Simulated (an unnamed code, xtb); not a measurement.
One start, two levels: C2H9ClSi2 (intended: SMILES C[C@@H]([SiH3])[SiH2]Cl), all coordinates scaled by 1.40.

```xyz
14

C     -1.9649     0.1848     0.9239
C      0.0709     0.5669     0.3950
Si     1.6209    -1.3777     1.2310
Si     0.3327     0.8068    -2.2061
Cl    -1.2028     3.1173    -3.1550
H     -2.8689     1.3617     0.4592
H     -2.4718    -1.1303     0.2642
H     -2.1006     0.0579     2.4681
H      0.5370     1.8904     1.0636
H      3.5750    -0.9623     0.7341
H      1.4587    -1.5511     3.2757
H      1.0468    -3.1456     0.3457
H     -0.3521    -0.9020    -3.1282
H      2.3192     1.0828    -2.6711
```
Charge 0, spin multiplicity 1.

With GFN2-xTB as run in xtb the first stationary point (minimum) lies 468.1 kcal/mol below the start; the intended bonds are there; point group C1.

Question: What does PBE0/def2-TZVP, restricted (unnamed code) give from the same start?

Answer: The same connectivity: the first stationary point (minimum) lies 518.9 kcal/mol below the start; the intended bonds are there; point group C1.
Bond lengths (Å): C1–C2 1.536, C1–H6 1.093, C1–H7 1.094, C1–H8 1.093, C2–Si3 1.884, C2–Si4 1.864, C2–H9 1.099, Si3–H10 1.487, Si3–H11 1.488, Si3–H12 1.488, Si4–Cl5 2.065, Si4–H13 1.484, Si4–H14 1.483; angles (°): C2–C1–H6 111.5, C2–C1–H7 111.3, C2–C1–H8 111.4, H6–C1–H7 107.4, H6–C1–H8 107.6, H7–C1–H8 107.4, C1–C2–Si3 111.2, C1–C2–Si4 112.6, C1–C2–H9 109.9, Si3–C2–Si4 111.2, Si3–C2–H9 105.7, Si4–C2–H9 105.8, C2–Si3–H10 111.1, C2–Si3–H11 109.4 (the first ones only).  Bonds are judged by distance (1.2 times the sum of covalent radii, 1.32 for bridging hydrogen, 1.5 where pieces are held stiffly; atoms across a flat four-ring of two O, N, S or halogen bridges, and doubly bridged s-block atoms, are not joined).
